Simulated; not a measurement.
All-electron atom: O3+ in [He] 2s2 2p1. All-electron calculation, scalar-relativistic Kohn-Sham, exchange-only LDA, spin-polarised, spherical densities, point nucleus; open shells are filled with parallel spins first. Program: a radial shooting solver on a logarithmic mesh with Libxc functionals.

Unscreened Slater integrals over Kohn-Sham orbitals (hartree). They are taken over the spin-up orbitals. Empty in this configuration: 3s.

integral      value
F0(2p,2p)   0.99956
F2(2p,2p)   0.46830
F0(2p,2s)   0.95467
G1(2p,2s)   0.57410
F0(2p,1s)    1.3868
G1(2p,1s)   0.18917
F0(2p,3s)   0.43944
G1(2p,3s)  0.042570
F0(2s,2s)   0.92502
F0(2s,1s)    1.3008
G0(2s,1s)   0.11016
F0(2s,3s)   0.43499
G0(2s,3s)  0.033439
F0(1s,1s)    4.7005
F0(1s,3s)   0.49695
G0(1s,3s)  0.019472
F0(3s,3s)   0.33528

Derived for the open shells (J is the average intra-shell exchange parameter used in DFT+U). 2p: J = F2/5 = 0.09366 hartree.

The calculation behind this took 0.08 s of wall time on one thread (processor not recorded).
